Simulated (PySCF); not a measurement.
Compound: C5H5FSe.
Numbering: `[CH:1]#[C:2][C@@:3]1([F:4])[CH2:5][CH2:6][Se:7]1` (hydrogens: H8 on C1; H9, H10 on C5; H11, H12 on C6)

Geometry (GFN2-xTB, Å), atoms numbered from 1 in this order:
```xyz
12
C5H5FSe angstrom
C      2.793    0.664    0.092
C      1.728    0.125    0.207
C      0.456   -0.526    0.322
F      0.525   -1.589    1.186
C     -0.762    0.356    0.619
C     -1.756   -0.226   -0.386
Se    -0.352   -1.174   -1.430
H      3.721    1.144   -0.002
H     -0.527    1.398    0.400
H     -1.077    0.276    1.660
H     -2.305    0.503   -0.978
H     -2.442   -0.951    0.050
```

A PySCF run (density fitting, gas phase, GFN2-xTB geometry) gave HOMO -7.48 eV, LUMO -0.02 eV, dipole 2.32 D.

**Question.** Which of these levels was it?
A. HF/pcseg-1
B. BHandHLYP/def2-SVP
C. PBE0/pcSseg-1
D. PW91/aug-pcSseg-1
E. PBE0/def2-SVPD

**Answer.** B. It is BHandHLYP/def2-SVP. All candidates on this geometry:

```tsv
level and settings	kind	basis functions	SCF cycles	E (Eh)	HOMO (eV)	LUMO (eV)	dipole (D)
PW91/aug-pcSseg-1	GGA	251	15	-2694.6281	-5.51	-2.37	2.21
PBE0/def2-SVPD	global hybrid	204	12	-2693.7309	-6.59	-1.39	2.33
PBE0/pcSseg-1	global hybrid	168	12	-2693.9337	-6.56	-1.26	2.33
BHandHLYP/def2-SVP, start guess atom	global hybrid	141	12	-2694.1393	-7.48	-0.02	2.32
HF/pcseg-1, grid level 3	Hartree–Fock	136	13	-2691.0229	-9.26	2.40	2.76
```

The nearest other candidate, by the summed differences of HOMO and LUMO, is PBE0/pcSseg-1: its HOMO differs by +0.92 eV and its LUMO by -1.24 eV. Cycle counts include a coarse-grid stage where the run had one.

Wall times with 12 atoms in the input: HF/pcseg-1 NMR shielding, 13 s; BHandHLYP/def2-SVP NMR shielding, 27 s; PBE0/pcSseg-1 NMR shielding, 36 s; TDDFT PBE0/def2-SVPD, 46 s; PW91/aug-pcSseg-1 NMR shielding, 1.8 min. They ran on one thread of Intel Xeon Platinum 8175M. This isn't a like-for-like benchmark. The hosts were shared with other jobs.
